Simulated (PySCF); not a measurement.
Input for PySCF:
```python
from pyscf import gto, scf, mp

mol = gto.M(
    atom='''
O     0.851809    0.788827    0.420931
C     0.516099   -0.173020   -0.103227
O    -0.998995   -0.451134   -0.171286
H     0.998297   -1.033837   -0.565574
H    -1.558831    0.301028    0.137339
H    -1.358567   -0.930619   -0.949564
''',
    basis='pcseg-0',
    charge=1,
    spin=0,
    verbose=4,
)

mf = scf.RHF(mol)
mf.kernel()

pt = mp.MP2(mf, frozen=3)
pt.kernel()
print('E(MP2) = %.10f' % pt.e_tot)
```

Q: Predict the MP2 correlation energy from MP2/pcseg-0 (PySCF).

A: -0.3505 Eh

Q: What total energy does MP2/pcseg-0 give?

A: -188.785939 Ha

Q: What is the computed nuclear repulsion energy (MP2/pcseg-0)?

A: 75.6030 Eh

Q: Estimate the SCF-reference HOMO-LUMO gap that MP2/pcseg-0 returns for this input.

A: 18.04 eV

Q: What number of basis functions does MP2/pcseg-0 give?

A: 33
